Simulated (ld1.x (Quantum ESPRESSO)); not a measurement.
# einsteinium (Es): PAW pseudisation with PBEsol, scalar-relativistic reference atom.

| Item | Value |
| --- | --- |
| Element | einsteinium (Es) |
| Generator | ld1.x (Quantum ESPRESSO) 7.5 |
| Type | PAW |
| Functional | PBEsol |
| Relativity | scalar-relativistic |
| Frozen core | [Xe] 4f14 5d10 5f10 |
| Valence charge | 11 |
| Reference configuration | 6s2 6p6 6d1 7s2 7p0 |
| Partial waves | 6s (bound): rcut 2.40, rcutus 2.55 bohr; 7s (bound): rcut 2.40, rcutus 2.55 bohr; 6p (bound): rcut 2.10, rcutus 2.45 bohr; 7p (bound, empty): rcut 2.10, rcutus 2.45 bohr; 6d (bound): rcut 2.80, rcutus 3.35 bohr; 6d channel at 0.75 Ry: rcut 2.80, rcutus 3.35 bohr |
| Local potential | all-electron potential smoothed inside 2.85 bohr (lloc = -1) |
| Core correction | Bessel-smoothed model core inside 2.05 bohr |
| Augmentation charge | PSQ, inside the norm-conserving radii |

All-electron outer shells of the reference configuration (PBEsol, scalar-relativistic, ld1.x):

| shell | level (eV) | outermost node (bohr) | outermost maximum (bohr) |
| --- | --- | --- | --- |
| 5d | -136.87 | 0.38 | 0.69 |
| 6s | -62.27 | 0.67 | 1.15 |
| 6p | -27.69 | 0.77 | 1.41 |
| 5f | -9.04 | 0.38 | 0.84 |
| 7s | -4.81 | 1.51 | 3.10 |
| 6d | -1.73 | 0.92 | 2.18 |
| 7p | -1.07 | 1.97 | 4.62 |

Does the generator finish with these settings?

Yes, a potential is produced and its reference levels are reproduced.

Estimate the cutoffs (Ry, on a coarse ladder) from which the occupation-weighted sum of valence levels, in a spherical-Bessel basis at the reference potential, stays within 10 and 1 mRy of its value at 400 Ry.

15 Ry and 25 Ry.

What does a ghost test show?

No extra level below or beside the all-electron valence levels (s, p, d, f tested).

Is the overlap operator S = 1 + Σ q|β⟩⟨β| positive definite (Bessel basis up to 400 Ry)?

Yes: its lowest eigenvalue is 0.05 (s channel).

Test run stopped at test 1 of 7 (negative rho).

Cost: the run behind this needed 4.6 s (wall time) on one thread (processor not recorded).
